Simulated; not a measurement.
Results of a calculation; reference values are marked as such.
Ionisation ladder of gallium, from Ga XVI to Ga XXIII. Each ion is in the ground configuration listed by NIST, and IE = E(next ion) - E(this ion). Level of theory: Dirac Kohn-Sham, PBEsol, spin-unpolarised, spherical densities, finite nucleus; open shells fill j = l - 1/2 first; Fermi nuclear charge, rms radius 3.9973 fm (a radial shooting solver on a logarithmic mesh with Libxc functionals).

| species | configuration | E (hartree) | IE, Delta-SCF (eV) | -e(HOMO) (eV) | HOMO | IE, NIST (eV) | kind | error (eV) |
|---|---|---|---|---|---|---|---|---|
| Ga XVI | [Ne] 3s2 3p4 | -1831.22474 | 550.92 | 530.83 | 3p3/2 | 548 | semi-emp. | +2.6 |
| Ga XVII | [Ne] 3s2 3p3 | -1810.97892 | 591.54 | 571.12 | 3p3/2 | 600 | semi-emp. | -8.3 |
| Ga XVIII | [Ne] 3s2 3p2 | -1789.24038 | 638.89 | 618.00 | 3p1/2 | 640 | semi-emp. | -1.1 |
| Ga XIX | [Ne] 3s2 3p1 | -1765.76147 | 680.94 | 659.86 | 3p1/2 | 677 | semi-emp. | +3.9 |
| Ga XX | [Ne] 3s2 | -1740.73728 | 766.79 | 746.55 | 3s1/2 | 766 | semi-emp. | +1.1 |
| Ga XXI | [Ne] 3s1 | -1712.55828 | 806.74 | 786.88 | 3s1/2 | 807.31 | semi-emp. | -0.6 |
| Ga XXII | [Ne] | -1682.91103 | 2010.5 | 1949.9 | 2p3/2 | 2010 | semi-emp. | +0.5 |
| Ga XXIII | [He] 2s2 2p5 | -1609.02736 | 2133.3 | 2071.5 | 2p3/2 | 2129 | semi-emp. | +4.3 |

Reference values: NIST Atomic Spectra Database (exp. = measured, semi-emp. = semi-empirical, theory = theoretical value adopted there). Errors are taken from the NIST values before rounding. The ionisation energy per charge of the ion left behind rises most, in proportion, at Ga XXII ([Ne]), from 38.416 to 91.385 eV. Against the entries that are not theoretical the mean signed error is 0.0 % and the largest -1.4 %. Spin polarisation and multiplet splitting are left out, so open shells lie too high by an amount that depends on their filling.

Beside tabulated values, note that spin-unpolarised runs miss the spin-polarisation part of the exchange energy of open shells.

Timing: 9 timed runs behind this took 0.04 to 3.8 s of wall time each (median 0.05 s), on one thread (processor not recorded).
